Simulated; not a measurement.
Consider the substitution at a C–Al bond: `BO[CH2][AlH2]` + H–F → `BOCF` + `[AlH3]`.

Gas-phase electronic energies from the program, PBE0-D4/def2-TZVP geometries. CBS: MP2 limit from def2 TZ/QZ plus the TZ coupled-cluster correction, frozen cores. This one scheme is used for every species. DFT in def2-TZVPP. B3LYP here is the variant with VWN-RPA as its local correlation; programs differ in this. One conformer a species, not always the lowest.

`BO[CH2][AlH2]`:

Z-matrix (Å, degrees):
```
C
O 1 1.429
Al 1 1.979 2 112.7
H 1 1.100 2 110.1 3 -124.1
H 1 1.097 2 107.5 3 121.3
B 2 1.337 1 122.8 3 113.5
H 3 1.588 1 117.6 2 169.9
H 3 1.584 1 120.4 2 -11.2
H 6 1.205 2 120.2 1 0.8
H 6 1.197 2 117.0 1 -179.1
```

H–F:

Z-matrix (Å, degrees):
```
F
H 1 0.920
```

`BOCF`:

```xyz
8

B    -1.033   -0.117    0.864
O     0.223    0.319    0.629
C     0.811    0.183   -0.621
F     1.676   -0.871   -0.589
H    -1.676   -0.588   -0.035
H    -1.447    0.005    1.976
H     0.059   -0.017   -1.392
H     1.387    1.087   -0.832
```

`[AlH3]`:

Z-matrix (Å, degrees):
```
Al
H 1 1.586
H 1 1.586 2 120.0
H 1 1.586 2 120.0 3 -179.9
```

Q: Is it downhill or uphill in electronic energy at CCSD(T)/CBS, and by how much? (An estimate is asked.)

A: The calculation gave: Uphill: ΔE = +10.1 kcal/mol.

Q: What do these levels give: r2SCAN-D4, B97M-V, PBE0-D4, B3LYP-D4, r2SCAN0-D4, PBE-QIDH, BLYP, B3LYP, BHLYP, MP2/def2-SVP, HF/def2-QZVPP, MP2/def2-QZVPP? (An estimate is asked.)

A: Computed: r2SCAN-D4 7.5, B97M-V 4.7, PBE0-D4 8.5, B3LYP-D4 7.6, r2SCAN0-D4 7.5, PBE-QIDH 8.3, BLYP 6.6, B3LYP 6.3, BHLYP 4.9, MP2/def2-SVP 5.3, HF/def2-QZVPP 0.8, MP2/def2-QZVPP 11.4 kcal/mol.

Largest T1 diagnostic among the species: 0.014.

At CCSD(T), def2-SVP lies −6.4 kcal/mol from the extrapolated value and def2-TZVPP −1.8 kcal/mol. Leaving LDA and LC-ωPBE aside and taking each functional with its dispersion term where it has one, the values, not all of them listed here, spread over 4.6 kcal/mol, from B97M-V to revPBE-D4.

Wall times of runs on species here (2 to 10 atoms): revPBE-D4/def2-TZVPP single point (4 runs), 0.15 to 2.7 s each; PBE0-D4/def2-TZVPP single point (4 runs), 0.15 to 4 s each; r2SCAN0-D4/def2-TZVPP single point (4 runs), 0.45 to 10 s each; LC-wPBE/def2-TZVPP single point (2 runs), 1.9 to 4.8 s each; PBE0-D4/def2-TZVP relaxation (4 runs), 0.76 to 45 s each; PBE0-D4/def2-TZVP vibrational analysis (4 runs), 1.2 s to 2.4 min each. They ran on 2 threads of Arm Neoverse V1 or Intel Xeon Platinum 8259CL (where recorded). Some hosts were shared with other jobs. The program was a development build.
